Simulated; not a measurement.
Results of a calculation; reference values are marked as such.
Md31+, configuration [Xe] 4f14 5d2. Level of theory: Dirac Kohn-Sham, relativistic LDA (MacDonald-Vosko exchange, VWN5 correlation), spin-unpolarised, spherical densities, finite nucleus; open shells fill j = l - 1/2 first; Fermi nuclear charge, rms radius 5.89 fm (estimated from 0.836 A^(1/3) + 0.57 fm) (a radial shooting solver on a logarithmic mesh with Libxc functionals).

Spin-orbit splittings of the eigenvalues, e(l+1/2) - e(l-1/2), with zeta = 2 splitting/(2l+1) and mean radii in bohr:

shell,occ.,splitting (eV),zeta (eV),<r> j=l-1/2,<r> j=l+1/2
2p,6,6051,4034,0.03901,0.05047
3p,6,1434,955.7,0.1192,0.1396
3d,10,275.7,110.3,0.1196,0.1255
4p,6,397.7,265.2,0.2704,0.3083
4d,10,71.46,28.59,0.3004,0.3111
4f,14,20.48,5.851,0.2906,0.2955
5p,6,123.9,82.60,0.5390,0.5980
5d,2,21.93,8.773,0.6188,0.6342

Run time: the run behind this took 0.13 s of wall time on one thread (processor not recorded).
